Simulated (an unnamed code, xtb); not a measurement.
Gas-phase reaction R1 + R2 → P1 + P2, each structure at its B3LYP-D3(BJ)/def2-SVP stationary point, reached from a drawn start (curvature not checked).
R1: SiCl4 (SMILES Cl[Si](Cl)(Cl)Cl), charge 0, multiplicity 1.
R2: H4O4Si (SMILES O[Si](O)(O)O), charge 0, multiplicity 1.
P1: Cl3H3O4Si2 (SMILES O[Si](O)(O)O[Si](Cl)(Cl)Cl), charge 0, multiplicity 1.
P2: HCl (SMILES Cl), charge 0, multiplicity 1.

P less R. No zero-point or thermal terms. One arrangement of each flexible species, with no search for the lowest.

Cores are frozen in the correlated methods. CBS: X⁻³ extrapolation of the correlation energy, Hartree–Fock from the larger set.

Programs: the unnamed code with Gaussian orbitals; xtb for the GFN methods. No computed number here is a measurement.

The comparison value is -32.5 kJ/mol (MP2/CBS(cc-pV(T+d)Z, cc-pV(Q+d)Z) + ΔCCSD(T)/cc-pV(T+d)Z). It is a level with limits of its own, not the exact answer.

Problem. Order these levels by how close they come to the comparison value for the reaction energy, closest first: HF/cc-pV(D+d)Z, SVWN5/def2-TZVPP, B3LYP/def2-TZVPP, GFN2-xTB, HF/cc-pV(Q+d)Z. Give each level's value less the comparison value.

Solution. HF/cc-pV(D+d)Z (-1.8 kJ/mol), HF/cc-pV(Q+d)Z (-5.6 kJ/mol), SVWN5/def2-TZVPP (6.8 kJ/mol), B3LYP/def2-TZVPP (8.5 kJ/mol), GFN2-xTB (-26.9 kJ/mol)
